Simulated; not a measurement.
Reaction (redistribution): `CB(S)S` + `OBC(F)Cl` → `OB(S)S` + `CBC(F)Cl`

Calculated with an electronic-structure code (gas phase, PBE0-D4/def2-TZVP geometries, no zero-point term in ΔE). CBS: MP2 limit from def2 TZ/QZ plus the TZ coupled-cluster correction, frozen cores. This one scheme is used for every species. One conformer a species, not always the lowest. Close contacts that the SMILES don't draw, and that count in the energies: Cl···B 2.39 Å in `CBC(F)Cl`.

```
   species  CCSD(T)/CBS(def2) energy (Eh)
  `CB(S)S`                     -861.47802
`OBC(F)Cl`                     -699.43644
  `OB(S)S`                     -897.43428
`CBC(F)Cl`                     -663.46723
```

(1) Work out ΔE.

Largest T1 diagnostic among the species: 0.013.

Answers

(1) ΔE = (-897.43428) + (-663.46723) − (-861.47802) − (-699.43644) = 0.01295 Eh = +0.35 eV.

Wall-clock time of a run on species here: PBE0-D4/def2-TZVP vibrational analysis, 2.3 min. It ran on 2 threads of Arm Neoverse V1. Shared host; development build.
